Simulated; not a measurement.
Reactions of `C=C[SiH2][AsH2]`.

Isolated molecules relaxed with PBE0-D4/def2-TZVP; ΔE leaves out vibrations. CBS: MP2 limit from def2 TZ/QZ plus the TZ coupled-cluster correction, frozen cores. This one scheme is used for every species. For As, Ga outer-core shells are correlated without core-valence functions, which leaves a few kJ/mol of doubt a bond. Scalar relativity is left out up to krypton. Each species was taken in one conformer, which may not be the lowest.

Q: Order these by ΔE at CCSD(T)/CBS, lowest first. (Best estimate.)
A. `C=C[SiH2][AsH2]` + `[GaH3]` → `[GaH2][AsH2]` + `C=C[SiH3]`
B. `C=C[SiH2][AsH2]` + `NC(=O)S` → `C=C[SiH2]C(=O)S` + `N[AsH2]`
C. `C=C[SiH2][AsH2]` + `C1=C[SiH2]1` → `C=CC1=C[SiH2]1` + `[SiH3][AsH2]`
D. `C=C[SiH2][AsH2]` + `C[S][AlH2]` → `CS[AsH2]` + `C=C[SiH2][AlH2]`
E. `C=C[SiH2][AsH2]` + `[SiH3]Cl` → `C=C[SiH2][SiH2]Cl` + arsine
F. `C=C[SiH2][AsH2]` + `[OH][AlH2]` → `C=C[O][AlH2]` + `[SiH3][AsH2]`
G. `C=C[SiH2][AsH2]` + `N[Si](O)(O)F` → `C=C[SiH2][Si](O)(O)F` + `N[AsH2]`
H. `C=C[SiH2][AsH2]` + `O[SiH2]F` → `C=C[SiH2]O[SiH2]F` + arsine

A: H (-77.5 kJ/mol), A (-35.2 kJ/mol), C (+2.7 kJ/mol), E (+32.7 kJ/mol), F (+67.7 kJ/mol), B (+90.7 kJ/mol), D (+134.3 kJ/mol), G (+163.3 kJ/mol).

Largest T1 diagnostic: 0.016, for `C=C[SiH2]C(=O)S`.

Wall times of runs on species here: PBE0-D4/def2-TZVP vibrational analysis (19 runs), 4.7 s to 3.5 min each. They ran on 2 to 4 threads of various AMD EPYC, Arm Neoverse and Intel Xeon processors (where recorded), plus one NVIDIA H100 GPU for one of the runs. Some shared hosts and GPUs; development build.
